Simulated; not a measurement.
Results of a calculation; reference values are marked as such.
The indium ion In21+, 28 electrons, occupied as [Ne] 3s1 3p6 3d10 4s1 (not the ground configuration).

Level of theory: Dirac Kohn-Sham, PW91, spin-unpolarised, spherical densities, finite nucleus; Fermi nuclear charge, rms radius 4.6156 fm (a radial shooting solver on a logarithmic mesh with Libxc functionals).

Energy parts (eV):
part                       energy
total                 -154158.845
kinetic                162128.558
electron-nucleus      -355234.952
Hartree                 42717.415
exchange-correlation    -3769.865

Orbitals (lengths in bohr, moments of r in powers of bohr; <r^-3> diverges for s and p1/2):
1s1/2: occ. 2; eigenvalue (eV) -28405.23; <r^2> 0.001194; <r> 0.02971; small-component weight 3.23e-02
2s1/2: occ. 2; eigenvalue (eV) -4795.925; <r^2> 0.01933; <r> 0.1279; small-component weight 6.85e-03
2p1/2: occ. 2; eigenvalue (eV) -4520.327; <r^2> 0.01438; <r> 0.1082; small-component weight 6.87e-03
2p3/2: occ. 4; eigenvalue (eV) -4308.255; <r^2> 0.01568; <r^-3> 4040; <r> 0.1134; small-component weight 6.57e-03
3s1/2: occ. 1; eigenvalue (eV) -1389.012; <r^2> 0.1331; <r> 0.3414; small-component weight 2.05e-03
3p1/2: occ. 2; eigenvalue (eV) -1278.047; <r^2> 0.1270; <r> 0.3311; small-component weight 1.99e-03
3p3/2: occ. 4; eigenvalue (eV) -1237.758; <r^2> 0.1347; <r^-3> 783.0; <r> 0.3412; small-component weight 1.92e-03
3d3/2: occ. 4; eigenvalue (eV) -1043.790; <r^2> 0.1130; <r^-3> 124.2; <r> 0.3096; small-component weight 1.81e-03
3d5/2: occ. 6; eigenvalue (eV) -1035.306; <r^2> 0.1151; <r^-3> 116.3; <r> 0.3128; small-component weight 1.78e-03
4s1/2: occ. 1; eigenvalue (eV) -620.2326; <r^2> 0.5773; <r> 0.7172; small-component weight 7.89e-04
4p1/2: occ. 0; eigenvalue (eV) -577.8342; <r^2> 0.5962; <r> 0.7266; small-component weight 7.55e-04
4p3/2: occ. 0; eigenvalue (eV) -566.3320; <r^2> 0.6209; <r^-3> 226.0; <r> 0.7417; small-component weight 7.37e-04
5s1/2: occ. 0; eigenvalue (eV) -353.9684; <r^2> 1.685; <r> 1.228; small-component weight 4.29e-04

The highest occupied level is 4s1/2 at -620.23 eV. Summed over all electrons, <r^2> = 2.778 bohr^2, which gives a Langevin (diamagnetic) susceptibility term of -2.2 x 10^-6 cm^3/mol.

The run behind this took 0.13 s of wall time on one thread (processor not recorded).
